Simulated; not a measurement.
Values are calculated unless marked as measured or tabulated.
Fractional charge and spin in the 6s shell of berkelium: the spin-up occupation runs from 0 to 1 and the spin-down occupation from 0 to 1; the fullest corner is Bk3+, [Xe] 4f14 5d10 5f(up 4, down 4) 6p6 6s(up 1, down 1). Level of theory: scalar-relativistic Kohn-Sham, r2SCAN, spin-polarised, spherical densities, finite nucleus; meta-GGA in the generalised Kohn-Sham scheme; Fermi nuclear charge, rms radius of each element as measured or else 0.836 A^(1/3) + 0.57 fm (a radial shooting solver on a logarithmic mesh with Libxc functionals). Energy (eV) minus the two flat planes that join the four corners (they meet along the diagonal where the two added fractions sum to one electron); zero is where a piecewise linear energy would lie.

down \ up       0    0.25     0.5    0.75       1
0           0.000  -1.346  -1.793  -1.343   0.000
0.25       -1.346  -1.686  -1.136   0.301  -1.285
0.5        -1.793  -1.136   0.402  -1.090  -1.710
0.75       -1.343   0.301  -1.090  -1.616  -1.280
1           0.000  -1.285  -1.710  -1.280   0.000

Corners above the fullest one (they belong to Bk4+ and the next ion): (up 1, down 0) 90.197 eV, (up 0, down 1) 90.197 eV, (up 0, down 0) 196.02 eV. With half an added electron in each spin the energy lies 0.402 eV from the planes, and with half an added electron in spin up alone -1.793 eV. The planes are only a guide here: the flat-plane condition holds for ground states with one frontier orbital, while this shell lies below other occupied shells, so the corners above the fullest one are inner-hole states and not the ground states of those ions.

Run times: 15 timed runs behind this took 0.39 to 5.6 s of wall time each (median 0.42 s), on one thread (processor not recorded).
